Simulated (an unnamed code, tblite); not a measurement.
Forces on CoI2(py)2 (C10H10CoI2N2) at its r2SCAN-D4/def2-SVP geometry. Total charge 0; doublet.

In the def2 sets I takes a core potential; there is no spin–orbit coupling. The xTB rows come from tblite. Single mean-field runs in def2-TZVP are fitted with def2-universal-jkfit. At PBE-D4/def2-TZVP, B97M-V/def2-TZVP the charge 0 doublet is spin-contaminated (final ⟨S²⟩ up to 1.60, 0.75 for a pure state). The order of the spin states hangs on the level: the quartet lies 1.01 eV below the doublet at PBE0-D4/def2-TZVP, but 0.36 eV above it at GFN2-xTB.

GFN2-xTB (tblite), largest force 0.51 eV/Å:

```xyz
25
positions Å, forces eV/Å
Co   -0.745   -1.055    1.349   -0.018   -0.046    0.122
I    -2.134    0.243    3.035    0.268   -0.229   -0.204
I    -0.184   -3.520    1.127   -0.164    0.354    0.026
N     1.000   -0.078    1.372    0.045    0.186   -0.154
C     0.989    1.240    1.089    0.218   -0.179    0.111
C     2.141    2.020    1.119   -0.054   -0.130    0.026
C     3.356    1.417    1.458   -0.079   -0.050    0.007
C     3.365    0.053    1.754   -0.131   -0.009   -0.004
C     2.170   -0.661    1.698   -0.148    0.255   -0.083
H     0.011    1.671    0.850    0.437   -0.100    0.062
H     2.079    3.085    0.884    0.043   -0.472    0.112
H     4.278    2.004    1.496   -0.409   -0.263   -0.021
H     4.288   -0.465    2.026   -0.407    0.242   -0.122
H     2.124   -1.734    1.912    0.160    0.471   -0.052
N    -1.494   -0.609   -0.454    0.115    0.041   -0.200
C    -0.724   -0.844   -1.536   -0.303    0.071    0.015
C    -1.186   -0.655   -2.835   -0.029    0.005    0.140
C    -2.497   -0.210   -3.027    0.014   -0.020    0.083
C    -3.293    0.029   -1.905    0.098   -0.049    0.078
C    -2.757   -0.181   -0.637    0.267   -0.065   -0.134
H     0.287   -1.211   -1.334   -0.380    0.170   -0.166
H    -0.524   -0.860   -3.680   -0.309    0.090    0.366
H    -2.891   -0.057   -4.036    0.175   -0.063    0.449
H    -4.325    0.377   -2.003    0.460   -0.158    0.031
H    -3.335    0.001    0.276    0.133   -0.055   -0.488
```

PBE-D4/def2-TZVP (unnamed code), largest force 0.40 eV/Å:

```
Co -0.021 0.092 -0.037
I 0.080 -0.047 -0.120
I 0.006 0.143 -0.031
N -0.274 -0.191 0.037
C -0.018 0.268 -0.051
C 0.020 -0.041 -0.003
C 0.018 0.025 0.008
C -0.017 0.010 -0.005
C 0.217 -0.109 0.056
H 0.135 -0.069 0.032
H -0.001 -0.089 0.022
H -0.080 -0.052 -0.006
H -0.080 0.042 -0.021
H -0.015 0.120 -0.030
N 0.110 -0.157 0.352
C 0.161 -0.052 -0.213
C -0.019 0.030 0.024
C -0.015 -0.009 -0.041
C 0.031 -0.007 0.010
C -0.246 0.106 -0.036
H -0.137 0.048 -0.023
H -0.053 0.013 0.075
H 0.034 -0.010 0.088
H 0.084 -0.031 0.011
H 0.080 -0.033 -0.098
```

B97M-V/def2-TZVP (unnamed code), largest force 0.61 eV/Å:

```
Co -0.149 -0.183 0.232
I -0.037 0.068 0.025
I 0.044 -0.056 -0.042
N 0.509 0.290 0.015
C 0.194 0.060 0.042
C 0.007 -0.103 0.011
C -0.130 -0.079 0.008
C -0.075 0.044 -0.020
C 0.107 0.138 -0.029
H 0.521 -0.254 0.132
H 0.032 -0.531 0.120
H -0.462 -0.294 -0.023
H -0.462 0.265 -0.134
H 0.002 0.590 -0.119
N -0.208 0.085 -0.499
C -0.145 0.029 -0.154
C -0.044 0.029 0.080
C 0.041 -0.035 0.135
C 0.090 -0.034 0.011
C -0.009 0.037 -0.182
H -0.542 0.195 -0.087
H -0.333 0.102 0.421
H 0.199 -0.072 0.505
H 0.515 -0.177 0.044
H 0.336 -0.114 -0.491
```

Wall time of the runs with 25 atoms in the input: PBE-D4/def2-TZVP single point in the unnamed code, 17 s on one NVIDIA H100 GPU, with 2 threads; B97M-V/def2-TZVP single point in the unnamed code, 33 s on one NVIDIA H100 GPU, with 2 threads. They ran on 2 threads of AMD EPYC 7R13, plus one NVIDIA H100 GPU. Each time covers all that its run computed. The hosts and some GPUs were shared, so the times are rough. The unnamed code was a development build.
